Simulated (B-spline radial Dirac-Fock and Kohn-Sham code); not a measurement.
## Core and valence levels of Pu⁴⁺

System: plutonium as Pu⁴⁺ in the configuration [Rn] 5f3 7s1 (an excited configuration); nuclear rms radius 5.8948 fm (A = 244).

Method: ΔSCF Dirac-Fock with Breit, self-energy and vacuum polarisation, finite nucleus, configuration average. Computed with a radial B-spline solver. The model has no electron correlation. Energies are counted from the vacuum level. Subshells whose hole state is unreliable or did not converge are left out.

All terms are in eV, carry their sign (relaxation lowers the binding energy) and add up to the binding energy; ⟨r⟩ is the mean radius of the orbital in the initial state.

```tsv
subshell	−ε (Koopmans)	relaxation	Breit	self-energy	vacuum polarisation	binding energy	⟨r⟩ (bohr)
K	122739.3	-105.20	-517.43	-372.63	95.97	121840.0	0.013
L1	23346.9	-62.35	-64.86	-61.78	15.39	23173.3	0.055
L2	22506.1	-68.35	-107.39	-6.02	1.94	22326.3	0.044
L3	18240.5	-61.82	-56.36	-5.68	-0.46	18116.2	0.055
M1	6060.4	-34.75	-12.88	-14.50	3.61	6001.9	0.142
M2	5678.1	-36.40	-21.77	-1.77	0.50	5618.7	0.134
M3	4679.9	-32.81	-10.61	-1.50	-0.15	4634.8	0.152
M4	4080.2	-36.62	-9.44	0.93	-0.16	4034.9	0.131
M5	3881.6	-35.45	-6.21	0.43	-0.15	3840.2	0.137
N1	1648.8	-15.59	-2.94	-3.87	0.97	1627.4	0.309
N2	1474.1	-15.76	-5.11	-0.38	0.12	1452.9	0.307
N3	1207.6	-13.91	-2.10	-0.31	-0.05	1191.3	0.343
N4	929.2	-14.24	-1.55	0.30	-0.06	913.7	0.339
N5	880.2	-13.70	-0.77	0.18	-0.05	865.9	0.349
N6	513.1	-14.61	0.02	0.27	-0.04	498.7	0.337
N7	500.3	-14.32	0.37	0.22	-0.04	486.5	0.342
O1	424.1	-5.82	-0.62	-0.95	0.24	416.9	0.643
O2	352.4	-5.53	-1.08	-0.05	0.02	345.8	0.667
O3	287.7	-4.68	-0.35	-0.03	-0.02	282.7	0.741
O4	178.8	-4.06	-0.16	0.10	-0.02	174.7	0.822
O5	168.8	-3.83	-0.01	0.07	-0.02	165.1	0.849
O6,7	56.89	-2.07	0.13	0.06	-0.01	54.99	1.181
P2	81.50	-1.03	-0.19	0.00	0.00	80.27	1.500
P3	68.45	-0.75	-0.05	0.01	-0.01	67.65	1.684
Q1	35.95	-0.08	-0.02	-0.04	0.01	35.82	2.965
```

For the deepest level, K (1s), the Breit terms make up -0.425 % of the binding energy, QED -0.227 % and orbital relaxation -0.086 %.
